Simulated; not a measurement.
Reactions of `C=C[SiH](Cl)C=C[SiH](Cl)Cl`.

Program: an electronic-structure code. Geometries: PBE0-D4/def2-TZVP. ΔE: electronic, gas phase. CCSD(T)/CBS is the MP2 limit (def2-TZVPP, def2-QZVPP) plus CCSD(T) − MP2 in def2-TZVPP, frozen cores. This one scheme is used for every species. Double bonds are as drawn, so ΔE can hold a change between cis and trans. Functionals use def2-TZVPP. def2 core potentials past Kr. For Br, I outer-core shells are correlated without core-valence functions, which leaves a few kJ/mol of doubt a bond. Scalar relativity is left out up to krypton. One conformer a species, not always the lowest.

```tsv
reaction	CCSD(T)/CBS(def2) (kcal/mol)
`C=C[SiH](Cl)/C=C\[SiH](Cl)Cl` + CH₃SH → `CS[SiH](Cl)Cl` + `C=C[SiH](Cl)C=C`	-15.8
`C=C[SiH](Cl)/C=C\[SiH](Cl)Cl` + HBr → `C=C[SiH](Cl)Br` + `C=C[SiH](Cl)Cl`	?
`C=C[SiH](Cl)/C=C\[SiH](Cl)Cl` + `OC(F)(F)F` → `FC(F)(F)O[SiH](Cl)Cl` + `C=C[SiH](Cl)C=C`	?
`C=C[SiH](Cl)/C=C\[SiH](Cl)Cl` + H₂ → `C=C[SiH](Cl)Cl` + `C=C[SiH2]Cl`	-4.9
`C=C[SiH](Cl)/C=C\[SiH](Cl)Cl` + HI → `Cl[SiH](Cl)I` + `C=C[SiH](Cl)C=C`	-19.4
`C=C[SiH](Cl)/C=C\[SiH](Cl)Cl` + HCl → `C=C[SiH](Cl)Cl` + `C=C[SiH](Cl)Cl`	-24.8
`C=C[SiH](Cl)/C=C\[SiH](Cl)Cl` + `N[SiH3]` → `[SiH3]N[SiH](Cl)Cl` + `C=C[SiH](Cl)C=C`	-18.8
`C=C[SiH](Cl)/C=C\[SiH](Cl)Cl` + H₂O → `C=C[SiH](O)Cl` + `C=C[SiH](Cl)Cl`	-25.1
`C=C[SiH](Cl)/C=C\[SiH](Cl)Cl` + `O[SiH2]O` → `O[SiH2]O[SiH](Cl)Cl` + `C=C[SiH](Cl)C=C`	-30.4
`C=C[SiH](Cl)/C=C\[SiH](Cl)Cl` + H₂ → `C=C[SiH](Cl)C=C` + `Cl[SiH2]Cl`	?
```

Fill in the missing values. (Best estimate.)

The program gave: `C=C[SiH](Cl)/C=C\[SiH](Cl)Cl` + HBr → `C=C[SiH](Cl)Br` + `C=C[SiH](Cl)Cl`: -24.4 kcal/mol; `C=C[SiH](Cl)/C=C\[SiH](Cl)Cl` + `OC(F)(F)F` → `FC(F)(F)O[SiH](Cl)Cl` + `C=C[SiH](Cl)C=C`: -21.6 kcal/mol; `C=C[SiH](Cl)/C=C\[SiH](Cl)Cl` + H₂ → `C=C[SiH](Cl)C=C` + `Cl[SiH2]Cl`: -4.0 kcal/mol.

Largest T1 diagnostic: 0.011, for `O[SiH2]O`.

Wall times of runs on species here (2 to 16 atoms): PBE0-D4/def2-TZVPP single point (21 runs), 0.05 to 21 s each on 2 to 4 threads, plus one NVIDIA H100 GPU for 4 of the runs; PBE0-D4/def2-TZVP vibrational analysis (18 runs), 0.15 s to 8.4 min each on 2 to 4 threads, plus one NVIDIA H100 GPU for one of the runs. They ran on various AMD EPYC, Arm Neoverse and Intel Xeon processors (where recorded). Some hosts and some GPUs were shared, and the program was a development build.
